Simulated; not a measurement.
# One elementary step

Start structure (CH9FSi2, closed shell), relaxed at PBE0-D4/def2-TZVP:

```
13
angstrom
Si -0.7321 -0.4574 0.1044
C -0.5790 0.9730 1.3014
H -2.1432 -0.9165 -0.0160
H 0.0153 -1.6442 0.6507
Si 0.1430 0.0244 -2.0114
H 1.5683 -1.2817 1.2510
F 2.3778 -0.9019 1.5008
H -1.1198 1.8452 0.9274
H 0.4692 1.2480 1.4356
H -0.9919 0.7074 2.2769
H -0.6059 1.1590 -2.6174
H 0.0220 -1.1587 -2.9046
H 1.5764 0.4035 -1.8989
```

The step: CH₈Si₂ ([CH3][SiH2][SiH3]) + HF → Si₂H₅F ([F][SiH2][SiH3]) + CH₄; bonds formed: Si1–F7, C2–H6; bonds broken: Si1–C2, H6–F7. Program: an electronic-structure code. Basis: def2-TZVPP and def2-QZVPP. Cores are frozen in the correlated methods. Extrapolation: Hartree–Fock as exp(−7.88 √X), correlation as X^−2.97. Energies below are by CCSD(T) at an estimated basis limit (MP2 extrapolated from triple and quadruple zeta, plus CCSD(T) − MP2 in triple zeta).

What are the electronic barrier and the energy of the step, from the start structure to the end structure? (An estimate is asked for; the value comes from the calculation.)

Computed: Barrier 41.11 kcal/mol; step energy -29.11 kcal/mol (downhill); reverse barrier, their difference, 70.22 kcal/mol. Barrier and step energy count from the start structure, the reverse barrier from the end structure.

The saddle point: One imaginary mode of 959i cm⁻¹.
```json
{"pair": "Si1–F7", "start (Å)": "3.44", "saddle (Å)": "1.99", "end (Å)": "1.61"}
{"pair": "C2–H6", "start (Å)": "3.11", "saddle (Å)": "1.30", "end (Å)": "1.09"}
{"pair": "Si1–C2", "start (Å)": "1.87", "saddle (Å)": "2.13", "end (Å)": "3.96"}
{"pair": "H6–F7", "start (Å)": "0.93", "saddle (Å)": "1.23", "end (Å)": "2.73"}
```

Zero-point energy (harmonic, PBE0-D4): ZPE is 56.17 kcal/mol at the start and 54.86 kcal/mol at the saddle, so the barrier goes from 41.11 to 39.79 kcal/mol.

No T1 diagnostic of these runs exceeds 0.014.

Labels in which every atom is bracketed show which atoms are joined, not bond orders.

For scale, one of the runs: CCSD(T)/def2-TZVPP, 272 basis functions, launched by `dft run in.yaml --threads 8 --pin off --events-out ev --progress --plain --max-ram 19148MiB`. Time: 23 s of wall clock on 8 CPU threads of an Intel Xeon 6975P-C; the host was shared. Peak host memory: 7.6 GiB.
